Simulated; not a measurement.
Species: Th III. Configuration: [Rn] 5f1 6d1 (the NIST ground configuration). Method: Dirac Kohn-Sham, LDA (Slater exchange, Perdew-Wang correlation), spin-unpolarised, spherical densities, point nucleus; open shells fill j = l - 1/2 first; computed with a radial shooting solver on a logarithmic mesh with Libxc functionals. Some entries of the table are withheld. Estimate them.

| orbital | occ. | eigenvalue (hartree) | <1/r> (bohr^-1) |
|---|---|---|---|
| 1s1/2 | 2 | -4033.006 | 118.2 |
| 2s1/2 | 2 | -747.3157 | 29.73 |
| 2p1/2 | 2 | -720.1561 | 29.63 |
| 2p3/2 | 4 | -594.0550 | 22.21 |
| 3s1/2 | 2 | -187.4558 | 10.83 |
| 3p1/2 | 2 | -175.1236 | 10.73 |
| 3p3/2 | 4 | -146.2448 | 8.771 |
| 3d3/2 | 4 | -126.5436 | 8.677 |
| 3d5/2 | 6 | -120.6163 | 8.273 |
| 4s1/2 | 2 | -47.30815 | 4.638 |
| 4p1/2 | 2 | -41.79819 | 4.526 |
| 4p3/2 | 4 | -34.34613 | 3.848 |
| 4d3/2 | 4 | (1) | 3.667 |
| 4d5/2 | 6 | (2) | 3.525 |
| 4f5/2 | 6 | (3) | 3.248 |
| 4f7/2 | 8 | (4) | 3.195 |
| 5s1/2 | 2 | -10.66305 | 2.041 |
| 5p1/2 | 2 | -8.56315 | 1.927 |
| 5p3/2 | 4 | -6.84763 | 1.677 |
| 5d3/2 | 4 | -3.78627 | 1.449 |
| 5d5/2 | 6 | -3.53587 | 1.396 |
| 6s1/2 | 2 | -2.05103 | 0.8557 |
| 6p1/2 | 2 | -1.45652 | 0.7548 |
| 6p3/2 | 4 | -1.17709 | 0.6545 |
| 7s1/2 | 0 | -0.53129 | 0.3495 |
| 6d3/2 | 1 | -0.52137 | 0.4490 |
| 5f5/2 | 1 | -0.51321 | 0.8209 |
| 6d5/2 | 0 | -0.49941 | 0.4322 |
| 5f7/2 | 0 | -0.49122 | 0.7984 |
| 7p1/2 | 0 | -0.39536 | 0.2976 |
| 7p3/2 | 0 | -0.34941 | 0.2691 |

Answer. 
(1) 4d3/2 eigenvalue (hartree): -25.51899
(2) 4d5/2 eigenvalue (hartree): -24.14120
(3) 4f5/2 eigenvalue (hartree): -12.54944
(4) 4f7/2 eigenvalue (hartree): -12.19820

Timing: the run behind this needed 0.23 s on one thread of Arm Neoverse V2. The host was shared, so the time is rough.
